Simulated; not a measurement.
`O[SiH2]O[SiH](F)F` + `FC/C=C/Br` → `F[SiH2]O[SiH](F)F` + `OC/C=C/Br`  (formal exchange of groups at the Si–O bond)

Isolated molecules relaxed with PBE0-D4/def2-TZVP; ΔE leaves out vibrations. CBS: MP2 limit from def2 TZ/QZ plus the TZ coupled-cluster correction, frozen cores. Double bonds are as drawn, so ΔE can hold a change between cis and trans. DFT in def2-TZVPP. For Br outer-core shells are correlated without core-valence functions, which leaves a few kJ/mol of doubt a bond. Scalar relativity is left out up to krypton. Each species was taken in one conformer, which may not be the lowest.

**Question.** Is it downhill or uphill in electronic energy at CCSD(T)/CBS, and by how much? (An estimate is asked.)

**Answer.** The calculation gave: Downhill: ΔE = -0.45 eV.

**Question.** What do these levels give: PBE-D4, ωB97M-V, B2PLYP, HF/def2-TZVPP, HF/CBS(def2), MP2/CBS(def2)? (Best estimate.)

**Answer.** Computed: PBE-D4 -0.40, ωB97M-V -0.40, B2PLYP -0.42, HF/def2-TZVPP -0.42, HF/CBS(def2) -0.43, MP2/CBS(def2) -0.47 eV.

Largest T1 diagnostic among the species: 0.012.

Wall-clock times of runs on species here (9 to 10 atoms): PBE-D4/def2-TZVPP single point (4 runs), 2 to 4 s each; CCSD(T)/def2-TZVPP single point (4 runs), 2.2 to 6.1 min each. They ran on 4 threads of various AMD EPYC, Arm Neoverse and Intel Xeon processors. The hosts were shared, and the program was a development build.
